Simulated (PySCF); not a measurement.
The vertical singlet excitations below were computed for one of the candidates. Method: TDDFT wB97X-D/def2-SVPD, vertical, gas phase, core orbitals frozen in the response (PySCF 2.14.0, density-fitted response routines). Geometries: PBE0-D3(BJ)/def2-SVP, one conformer each. Atoms past krypton carry core potentials; spin–orbit coupling is left out.

```json
{"state": "S1", "ν̃ (cm⁻¹)": "35510", "f": "0.0002", "main configurations (H = HOMO, L = LUMO)": "H→L (98%)"}
{"state": "S2", "ν̃ (cm⁻¹)": "60450", "f": "0.022", "main configurations (H = HOMO, L = LUMO)": "H→L+1 (68%), H→L+2 (24%)"}
{"state": "S3", "ν̃ (cm⁻¹)": "66610", "f": "0.059", "main configurations (H = HOMO, L = LUMO)": "H-1→L (86%)"}
{"state": "S4", "ν̃ (cm⁻¹)": "66910", "f": "0.0044", "main configurations (H = HOMO, L = LUMO)": "H-2→L (76%), H-5→L (15%)"}
{"state": "S5", "ν̃ (cm⁻¹)": "67170", "f": "0.105", "main configurations (H = HOMO, L = LUMO)": "H→L+2 (44%), H→L+3 (22%), H→L+5 (17%)"}
{"state": "S6", "ν̃ (cm⁻¹)": "69910", "f": "0.0018", "main configurations (H = HOMO, L = LUMO)": "H→L+3 (56%), H→L+5 (15%), H→L+1 (12%)"}
{"state": "S7", "ν̃ (cm⁻¹)": "71470", "f": "0.0084", "main configurations (H = HOMO, L = LUMO)": "H→L+4 (84%)"}
{"state": "S8", "ν̃ (cm⁻¹)": "71660", "f": "0.0011", "main configurations (H = HOMO, L = LUMO)": "H-3→L (73%)"}
{"state": "S9", "ν̃ (cm⁻¹)": "74760", "f": "0.0086", "main configurations (H = HOMO, L = LUMO)": "H-1→L+1 (84%)"}
{"state": "S10", "ν̃ (cm⁻¹)": "75100", "f": "0.139", "main configurations (H = HOMO, L = LUMO)": "H-4→L (70%)"}
```

Orbital energies (eV): HOMO-3 -12.36, HOMO-2 -11.75, HOMO-1 -11.37, HOMO -9.41, LUMO 1.21, LUMO+1 2.29, LUMO+2 2.78.

Task: Which structure fits?
A. `[H][Sn]([H])([CH3])[CH2]C` (SnH2MeEt)
B. `CCCC=O` (butanal)
C. `[H][Sn]([H])([CH3])[O]CC` (SnH2Me(OEt))
D. `[H][Sn]([H])([CH3])[O]C` (SnH2Me(OMe))

Result: B. Its S1, at 4.40 eV, is the lowest among the candidates; the nearest of the others has S1 at 6.05 eV. S1 is HOMO→LUMO (98%). S1 has the pattern of n→π* at C=O. At the same level the other candidates give, for their lowest levels:
- `[H][Sn]([H])([CH3])[O]CC`: 6.07 eV (f 0.002); 6.99 eV (f 0.048); 7.03 eV (f 0.130); 7.14 eV (f 0.002); 7.58 eV (f 0.012); T1 5.71 eV; HOMO -9.16, LUMO 1.52 eV
- `[H][Sn]([H])([CH3])[CH2]C`: 7.22 eV (f 0.026); 7.39 eV (f 0.021); 7.80 eV (f 0.094); 7.93 eV (f 0.251); 8.02 eV (f 0.111); T1 6.72 eV; HOMO -9.38, LUMO 1.82 eV
- `[H][Sn]([H])([CH3])[O]C`: 6.05 eV (f 0.003); 6.92 eV (f 0.098); 7.01 eV (f 0.056); 7.19 eV (f 0.000); 7.56 eV (f 0.010); T1 5.67 eV; HOMO -9.22, LUMO 1.52 eV

Conformer computed: `[CH3:1][CH2:2][CH2:3][CH:4]=[O:5]`: C1–C2–C3–C4 179°, C2–C3–C4–O5 -1°.
Triplets come from the Tamm–Dancoff approximation.

Run times: 4 timed runs behind this (TDDFT wB97X-D/def2-SVPD; inputs of 12 to 15 atoms) needed 56 s to 3.9 min of wall time each, on one thread of AMD EPYC (where recorded). Some hosts were shared with other jobs.
